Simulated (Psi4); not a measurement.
Input for Psi4:
```
memory 2 GB

molecule {
0 2
O    -0.10724266    0.08742914    1.20112783
C     0.03035374    1.20848957    0.50460498
C    -0.11621176   -1.11246733    0.40307456
C     0.09760651    0.72725384   -0.93899020
C     0.12006553   -0.66343933   -1.00555417
H    -0.01115435   -2.01994488    0.73505764
H     0.05211744    1.37292830   -1.70598697
H    -0.06741955   -1.34565514   -1.85926799
}

set {
  basis sto-3g
  reference uks
}

optimize('b3lyp')
print_variables()
```

Q: What does this run give for the dipole moment, total energy at the end of the optimisation?

A: 
The dipole moment is 0.66 D and the total energy at the end of the optimisation is -226.395806 Ha.

These values belong to the state on which the SCF converged, which isn't shown to be the lowest.
